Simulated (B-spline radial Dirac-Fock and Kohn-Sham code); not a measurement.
The free flerovium atom: differential elastic cross section for electrons at 455 eV

These are calculated numbers from a radial atomic solver; the model is relativistic (Dirac) partial waves in the static field of the Dirac-Fock atom with Furness-McCarthy exchange, without polarisation or absorption potentials.

Input of the calculation (task.json; shells as n, l, electrons):

```json
{"items": [{
  "Z": 114,
  "q": 0,
  "cfg": [[1, 0, 2], [2, 0, 2], [2, 1, 6], [3, 0, 2], [3, 1, 6], [3, 2, 10], [4, 0, 2], [4, 1, 6], [4, 2, 10], [4, 3, 14], [5, 0, 2], [5, 1, 6], [5, 2, 10], [5, 3, 14], [6, 0, 2], [6, 1, 6], [6, 2, 10], [7, 0, 2], [7, 1, 2]],
  "A": 290,
  "rrms": 6.1036,
  "do": "elastic",
  "energies": [[455.0, 0]],
  "theta": [5, 10, 15, 20, 25, 30, 35, 40, 45, 50, 55, 60, 65, 70, 75, 80, 85, 90, 95, 100, 105, 110, 115, 120, 125, 130, 135, 140, 145, 150, 155, 160, 165, 170, 175]
}]}
```

Launch: `python xray2_run.py task.json out`

```
θ (°)  dσ/dΩ (Å²/sr)  Sherman function
    5           33.3             0.000
   10           11.0            -0.004
   15           2.69            -0.028
   20          0.495            -0.117
   25          0.344            -0.027
   30          0.581             0.076
   35          0.635             0.124
   40          0.455             0.184
   45          0.199             0.307
   50         0.0318             0.738
   55         0.0172            -0.799
   60          0.110            -0.358
   65          0.213            -0.228
   70          0.250            -0.174
   75          0.204            -0.147
   80          0.114            -0.131
   85         0.0350            -0.089
   90        0.00482             0.614
   95         0.0209             0.178
  100         0.0530             0.018
  105         0.0689            -0.044
  110         0.0565            -0.115
  115         0.0291            -0.288
  120         0.0122            -0.696
  125         0.0221            -0.320
  130         0.0534            -0.087
  135         0.0829            -0.023
  140         0.0862             0.004
  145         0.0577             0.031
  150         0.0177             0.115
  155        0.00316             0.423
  160         0.0453             0.004
  165          0.148            -0.006
  170          0.283            -0.004
  175          0.396            -0.002
```

The total elastic cross section is 4.84 Å², the first transport cross section 1.01 Å² and the second, weighted with (3/2) sin²θ, 1.37 Å². The mean deflection is ⟨1 − cos θ⟩ = 0.209, and 6.7 % of the collisions scatter beyond 90°.

On this grid of angles the cross section has minima near 25°, 55°, 90°, 120°, 155°, from interference among the few low partial waves with large phase shifts.
